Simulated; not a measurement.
Reactions of C11H24 (`CCCCCCCCCCC`).

Calculated with an electronic-structure code (gas phase, PBE0-D4/def2-TZVP geometries, no zero-point term in ΔE). CBS: MP2 limit from def2 TZ/QZ plus the TZ coupled-cluster correction, frozen cores. This one scheme is used for every species. Functionals use def2-TZVPP. B3LYP here is the variant with VWN-RPA as its local correlation; programs differ in this. Elements past krypton have def2 core potentials. For In outer-core shells are correlated without core-valence functions, which leaves a few kJ/mol of doubt a bond. Each species was taken in one conformer, which may not be the lowest.

| reaction | B3LYP-D4 (kJ/mol) |
| --- | --- |
| `CCCCCCCCCCC` + ethane → `CCCCCCCCCCCC` + CH₄ | -4 |
| `CCCCCCCCCCC` + ethanol → `CCCOCC` + `CCCCCCCC` | 22 |
| `CCCCCCCCCCC` + `COC(=O)O` → `CCCOC(=O)OC` + `CCCCCCCC` | 23 |
| `CCCCCCCCCCC` + `[OH][InH][Cl]` → `CC[O][InH][Cl]` + `CCCCCCCCC` | 44 |
| `CCCCCCCCCCC` + H₂O → `CCCCO` + `CCCCCCC` | 35 |
| `CCCCCCCCCCC` + `CCCO` → `CCCCCCCO` + `CCCCCCC` | 1 |
| `CCCCCCCCCCC` + `C#N` → `CCCCCCCCCC#N` + ethane | -29 |
| `CCCCCCCCCCC` + `CCS` → `CCCSCC` + `CCCCCCCC` | -4 |
| `CCCCCCCCCCC` + `C=CCCCC` → `C=CCCCCCCCCCC` + `CCCCC` | 4 |
| `CCCCCCCCCCC` + `C[Si](O)(F)Cl` → `CCO[Si](C)(F)Cl` + `CCCCCCCCC` | 38 |

(1) Give the CCSD(T)/CBS values in the same order. (Best estimate.)

Largest T1 diagnostic: 0.015, for `[OH][InH][Cl]`.

Results:

(1) Computed: -5, 30, 30, 53, 47, 1, -19, -1, 5, 50 kJ/mol.

Wall times of runs on species here (3 to 38 atoms): PBE0-D4/def2-TZVPP single point (26 runs), 0.2 to 22 s each on 2 to 11 threads, plus one NVIDIA H100 GPU for 14 of the runs; PBE0-D4/def2-TZVP vibrational analysis (12 runs), 0.8 s to 3.7 min each on 2 to 4 threads. They ran on various AMD EPYC, Arm Neoverse and Intel Xeon processors (where recorded). Some hosts and some GPUs were shared with other jobs. The program was a development build.
